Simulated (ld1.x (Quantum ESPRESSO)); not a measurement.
**Pseudopotential generation for Au: TM, PBE, scalar-relativistic.**

The input file (ld1.x (Quantum ESPRESSO) 7.5):

```
&input
   title='Au', zed=79., rel=1, dft='PBE', iswitch=3,
   config='[Xe] 4f14 5d10 6s1 6p0',
   nld=3, rlderiv=1.60, eminld=-10.0, emaxld=5.0, deld=0.04
 /
 &inputp
   pseudotype=2, tm=.true., lloc=0,
   nlcc=.true., rcore=1.25,
   file_pseudopw='Au.UPF', file_wfcaegen='ae.wfc', file_wfcncgen='nc.wfc', file_beta='beta', file_chi='chi'
 /
3
5P  2  1   6.00   0.00  1.45  1.45  0.0
5D  3  2  10.00   0.00  1.25  1.25  0.0
5S  1  0   2.00   0.00  1.20  1.20  0.0
 &test
   configts(1)='5s2 5p6 5d10 6s1 6p0'
 /
```

Command:

```bash
ld1.x < Au.in > Au.out
```

Resulting log (shortened: banner, matrices, multipoles, cross overlaps and the repeated all-electron block are left out):

```
Program LD1 v.7.5
     --------------------------- All-electron run ----------------------------

     Au
     scalar relativistic calculation

     atomic number is 79.00
     dft =PBE   lsd =0 sic =0 latt =0  beta=0.20 tr2=1.0E-14
     Exchange-correlation= PBE
                           (   1   4   3   4   0   0   0)
     mesh =1279 r(mesh) = 100.03820 a.u. xmin = -7.00 dx = 0.01250
     1 Ry =  13.60569312 eV, c = 137.03599908

     n l     nl                  e(Ry)          e(Ha)          e(eV)
     1 0     1S 1( 2.00)     -5937.8510     -2968.9255    -80788.5789
     2 0     2S 1( 2.00)     -1047.6448      -523.8224    -14253.9334
     2 1     2P 1( 6.00)      -905.5357      -452.7678    -12320.4405
     3 0     3S 1( 2.00)      -247.2699      -123.6349     -3364.2783
     3 1     3P 1( 6.00)      -206.0597      -103.0298     -2803.5848
     4 0     4S 1( 2.00)       -53.6700       -26.8350      -730.2170
     4 1     4P 1( 6.00)       -40.1602       -20.0801      -546.4072
     3 2     3D 1(10.00)      -162.0868       -81.0434     -2205.3027
     5 0     5S 1( 2.00)        -7.9649        -3.9825      -108.3683
     5 1     5P 1( 6.00)        -4.3939        -2.1969       -59.7817
     4 2     4D 1(10.00)       -23.9531       -11.9765      -325.8979
     4 3     4F 1(14.00)        -5.9624        -2.9812       -81.1221
     5 2     5D 1(10.00)        -0.5054        -0.2527        -6.8769
     6 0     6S 1( 1.00)        -0.4235        -0.2117        -5.7619
     6 1     6P 1( 0.00)        -0.0566        -0.0283        -0.7702

     final scf error:  3.7E-15 reached in  36 iterations

     Etot =  -38023.750736 Ry,  -19011.875368 Ha, -517339.483893 eV

     Ekin =   42555.914499 Ry,   21277.957249 Ha,  579002.713236 eV
     Encl =  -94627.523971 Ry,  -47313.761986 Ha,-1287473.052139 eV
     Eh   =   14772.435361 Ry,    7386.217681 Ha,  200989.222207 eV
     Exc  =    -724.576625 Ry,    -362.288312 Ha,   -9858.367198 eV

     normalization and overlap integrals

     s(1S/1S) =  1.000000  <r> =   0.0169  <r2> =    0.0004  r(max) =   0.0104
     s(2S/2S) =  1.000000  <r> =   0.0711  <r2> =    0.0060  r(max) =   0.0604
     s(2P/2P) =  1.000000  <r> =   0.0642  <r2> =    0.0050  r(max) =   0.0501
     s(3S/3S) =  1.000000  <r> =   0.1838  <r2> =    0.0386  r(max) =   0.1704
     s(3P/3P) =  1.000000  <r> =   0.1851  <r2> =    0.0397  r(max) =   0.1683
     s(4S/4S) =  1.000000  <r> =   0.4070  <r2> =    0.1869  r(max) =   0.3841
     s(4P/4P) =  1.000000  <r> =   0.4335  <r2> =    0.2136  r(max) =   0.4038
     s(3D/3D) =  1.000000  <r> =   0.1677  <r2> =    0.0329  r(max) =   0.1378
     s(5S/5S) =  1.000000  <r> =   0.9270  <r2> =    0.9644  r(max) =   0.8441
     s(5P/5P) =  1.000000  <r> =   1.0731  <r2> =    1.3040  r(max) =   0.9565
     s(4D/4D) =  1.000000  <r> =   0.4584  <r2> =    0.2428  r(max) =   0.4088
     s(4F/4F) =  1.000000  <r> =   0.4987  <r2> =    0.3015  r(max) =   0.3746
     s(5D/5D) =  1.000000  <r> =   1.6193  <r2> =    3.1846  r(max) =   1.2129
     s(6S/6S) =  1.000000  <r> =   2.8675  <r2> =    9.5123  r(max) =   2.3234
     s(6P/6P) =  1.000000  <r> =   5.0740  <r2> =   31.4105  r(max) =   3.6439

     ------------------------ End of All-electron run ------------------------

     --------------------- Generating NC pseudopotential ---------------------

      Generating local pot.: lloc=0, matching radius rcloc =   1.2000

      Computing core charge for nlcc:

       r > 1.26 : true rho core
       r < 1.26 : rho core = a sin(br)/r    a=   1.60  b=   2.19

      Integrated core pseudo-charge :   2.07

      Wfc   5P  rcut= 1.463  Using Troullier-Martins method

      Wfc   5D  rcut= 1.259  Using Troullier-Martins method

     ------------------- End of pseudopotential generation -------------------

     Computing logarithmic derivative in   1.60692
     Computing logarithmic derivative in   1.60692
     Computing the partial wave expansion
       no projector for channel:   0
     R is outside the sphere for l=    1 j= 0.00
     R is outside the sphere for l=    2 j= 0.00

     ---------------------- Testing the pseudopotential ----------------------

     Au
     scalar relativistic calculation

     atomic number is 79.00   valence charge is 19.00
     dft =PBE   lsd =0 sic =0 latt =0  beta=0.20 tr2=1.0E-14
     mesh =1279 r(mesh) = 100.03820 xmin = -7.00 dx = 0.01250

     n l     nl             e AE (Ry)        e PS (Ry)    De AE-PS (Ry)
     1 0     5S   1( 2.00)       -7.96492       -7.96496        0.00004
     2 1     5P   1( 6.00)       -4.39388       -4.39389        0.00002
     3 2     5D   1(10.00)       -0.50544       -0.50542       -0.00002
     2 0     6S   1( 1.00)       -0.42349       -0.45952        0.03602  !
     3 1     6P   1( 0.00)       -0.05661       -0.05876        0.00215

     eps = 4.1E-15  iter = 16

     Etot =  -38023.750736 Ry,  -19011.875368 Ha, -517339.483893 eV
     Etotps =  -275.636945 Ry,    -137.818472 Ha,   -3750.231681 eV

     Ekin =      85.780073 Ry,      42.890037 Ha,    1167.097353 eV
     Encl =    -573.526257 Ry,    -286.763129 Ha,   -7803.222255 eV
     Ehrt =     233.340115 Ry,     116.670058 Ha,    3174.754004 eV
     Ecxc =     -28.519012 Ry,     -14.259506 Ha,    -388.020931 eV
     (Ecc =      -1.254882 Ry,      -0.627441 Ha,     -17.073538 eV)
     Epseu=       7.288136 Ry,       3.644068 Ha,      99.160147 eV

     ---------------------- End of pseudopotential test ----------------------
```

The potential misses its own reference levels by up to 0.5 eV. ld1.x takes every shell without a wave as core, so the model core holds the 6s electrons as well and exchange and correlation see them twice. This cancels in the reference configuration, but the file is broken for other ones, and its errors say nothing about a proper core correction.

Generation and configuration tests took about 3.4 s on one core of a shared server CPU.

Transferability test of the new file with ld1.x, input:

```
&input
   title='Au', zed=79., rel=1, dft='PBE', iswitch=2,
   config='[Xe] 4f14 5d10 6s1 6p0'
 /
 &test
   file_pseudo='Au.UPF', nconf=8,
   configts(1)='5s2 5p6 5d10 6s1 6p0',
   configts(2)='5s2 5p6 5d10 6s0 6p0',
   configts(3)='5s2 5p6 5d9 6s0 6p0',
   configts(4)='5s2 5p6 5d8 6s0 6p0',
   configts(5)='5s2 5p6 5d7 6s0 6p0',
   configts(6)='5s2 5p6 5d9 6s1 6p1',
   configts(7)='5s2 5p5 5d10 6s1 6p0',
   configts(8)='5s2 5p6 5d9 6s1 6p0'
 /
```

```bash
ld1.x < Au.test.in > Au.test.out
```

Pseudopotential blocks of its output, shortened (energy terms left out):

```
     ---------------------- Testing the pseudopotential ----------------------

     n l     nl             e AE (Ry)        e PS (Ry)    De AE-PS (Ry)
     1 0     5S   1( 2.00)       -7.96492       -7.96496        0.00004
     2 1     5P   1( 6.00)       -4.39388       -4.39389        0.00002
     3 2     5D   1(10.00)       -0.50544       -0.50542       -0.00002
     2 0     6S   1( 1.00)       -0.42349       -0.45952        0.03602  !
     3 1     6P   1( 0.00)       -0.05661       -0.05876        0.00215

     eps = 6.3E-15  iter = 16

     Etot =  -38023.750736 Ry,  -19011.875368 Ha, -517339.483893 eV
     Etotps =  -275.636945 Ry,    -137.818473 Ha,   -3750.231692 eV

     ---------------------- End of pseudopotential test ----------------------

          ---------------------- Testing the pseudopotential ----------------------

     n l     nl             e AE (Ry)        e PS (Ry)    De AE-PS (Ry)
     1 0     5S   1( 2.00)       -8.59035       -8.61698        0.02663  !
     2 1     5P   1( 6.00)       -5.02315       -5.04771        0.02456  !
     3 2     5D   1(10.00)       -1.12658       -1.14738        0.02079  !
     2 0     6S   1( 0.00)       -0.97100       -1.03276        0.06176  !
     3 1     6P   1( 0.00)       -0.49333       -0.51574        0.02241  !

     eps = 5.8E-15  iter = 25

     Etot =  -38023.059216 Ry,  -19011.529608 Ha, -517330.075284 eV
     Etotps =  -274.896392 Ry,    -137.448196 Ha,   -3740.155947 eV
     dEtot_ae =       0.691520 Ry
     dEtot_ps =       0.740554 Ry,   Delta E=      -0.049034 Ry

     ---------------------- End of pseudopotential test ----------------------

          ---------------------- Testing the pseudopotential ----------------------

     n l     nl             e AE (Ry)        e PS (Ry)    De AE-PS (Ry)
     1 0     5S   1( 2.00)       -9.55530       -9.58680        0.03151  !
     2 1     5P   1( 6.00)       -5.97514       -6.00480        0.02966  !
     3 2     5D   1( 9.00)       -2.00902       -2.03551        0.02649  !
     2 0     6S   1( 0.00)       -1.67262       -1.75604        0.08342  !
     3 1     6P   1( 0.00)       -1.07406       -1.10861        0.03455  !

     eps = 8.1E-15  iter = 18

     Etot =  -38021.500442 Ry,  -19010.750221 Ha, -517308.867094 eV
     Etotps =  -273.313599 Ry,    -136.656799 Ha,   -3718.620950 eV
     dEtot_ae =       2.250293 Ry
     dEtot_ps =       2.323347 Ry,   Delta E=      -0.073053 Ry

     ---------------------- End of pseudopotential test ----------------------

          ---------------------- Testing the pseudopotential ----------------------

     n l     nl             e AE (Ry)        e PS (Ry)    De AE-PS (Ry)
     1 0     5S   1( 2.00)      -10.63193      -10.66660        0.03466  !
     2 1     5P   1( 6.00)       -7.03233       -7.06569        0.03336  !
     3 2     5D   1( 8.00)       -2.98610       -3.01694        0.03083  !
     2 0     6S   1( 0.00)       -2.44533       -2.55195        0.10662  !
     3 1     6P   1( 0.00)       -1.73688       -1.78341        0.04652  !

     eps = 4.9E-15  iter = 17

     Etot =  -38019.010518 Ry,  -19009.505259 Ha, -517274.989951 eV
     Etotps =  -270.794359 Ry,    -135.397180 Ha,   -3684.344952 eV
     dEtot_ae =       4.740217 Ry
     dEtot_ps =       4.842586 Ry,   Delta E=      -0.102369 Ry

     ---------------------- End of pseudopotential test ----------------------

          ---------------------- Testing the pseudopotential ----------------------

     n l     nl             e AE (Ry)        e PS (Ry)    De AE-PS (Ry)
     1 0     5S   1( 2.00)      -11.79971      -11.83663        0.03693  !
     2 1     5P   1( 6.00)       -8.17462       -8.21109        0.03647  !
     3 2     5D   1( 7.00)       -4.04126       -4.07565        0.03439  !
     2 0     6S   1( 0.00)       -3.27766       -3.40989        0.13223  !
     3 1     6P   1( 0.00)       -2.46625       -2.52554        0.05930  !

     eps = 1.1E-15  iter = 14

     Etot =  -38015.503773 Ry,  -19007.751887 Ha, -517227.278257 eV
     Etotps =  -267.253991 Ry,    -133.626995 Ha,   -3636.175782 eV
     dEtot_ae =       8.246962 Ry
     dEtot_ps =       8.382955 Ry,   Delta E=      -0.135993 Ry

     ---------------------- End of pseudopotential test ----------------------

          ---------------------- Testing the pseudopotential ----------------------

     n l     nl             e AE (Ry)        e PS (Ry)    De AE-PS (Ry)
     1 0     5S   1( 2.00)       -8.33706       -8.32859       -0.00847  !
     2 1     5P   1( 6.00)       -4.75440       -4.74702       -0.00738  !
     3 2     5D   1( 9.00)       -0.80785       -0.80233       -0.00551  !
     2 0     6S   1( 1.00)       -0.59863       -0.63929        0.04066  !
     3 1     6P   1( 1.00)       -0.15364       -0.15271       -0.00093

     eps = 7.1E-15  iter = 15

     Etot =  -38023.199732 Ry,  -19011.599866 Ha, -517331.987110 eV
     Etotps =  -275.088899 Ry,    -137.544450 Ha,   -3742.775143 eV
     dEtot_ae =       0.551003 Ry
     dEtot_ps =       0.548046 Ry,   Delta E=       0.002957 Ry

     ---------------------- End of pseudopotential test ----------------------

          ---------------------- Testing the pseudopotential ----------------------

     n l     nl             e AE (Ry)        e PS (Ry)    De AE-PS (Ry)
     1 0     5S   1( 2.00)       -8.96728       -8.97792        0.01063  !
     2 1     5P   1( 5.00)       -5.36251       -5.37094        0.00843  !
     3 2     5D   1(10.00)       -1.36496       -1.36861        0.00364
     2 0     6S   1( 1.00)       -1.06786       -1.12844        0.06057  !
     3 1     6P   1( 0.00)       -0.54629       -0.56079        0.01450  !

     eps = 1.0E-15  iter = 12

     Etot =  -38018.892074 Ry,  -19009.446037 Ha, -517273.378440 eV
     Etotps =  -270.768126 Ry,    -135.384063 Ha,   -3683.988023 eV
     dEtot_ae =       4.858661 Ry
     dEtot_ps =       4.868820 Ry,   Delta E=      -0.010159 Ry

     ---------------------- End of pseudopotential test ----------------------

          ---------------------- Testing the pseudopotential ----------------------

     n l     nl             e AE (Ry)        e PS (Ry)    De AE-PS (Ry)
     1 0     5S   1( 2.00)       -8.82866       -8.83168        0.00303
     2 1     5P   1( 6.00)       -5.24728       -5.25106        0.00378
     3 2     5D   1( 9.00)       -1.29887       -1.30410        0.00522  !
     2 0     6S   1( 1.00)       -1.05448       -1.11085        0.05638  !
     3 1     6P   1( 0.00)       -0.54241       -0.55633        0.01392  !

     eps = 1.7E-15  iter = 14

     Etot =  -38022.859664 Ry,  -19011.429832 Ha, -517327.360245 eV
     Etotps =  -274.742986 Ry,    -137.371493 Ha,   -3738.068757 eV
     dEtot_ae =       0.891072 Ry
     dEtot_ps =       0.893959 Ry,   Delta E=      -0.002888 Ry

     ---------------------- End of pseudopotential test ----------------------
```
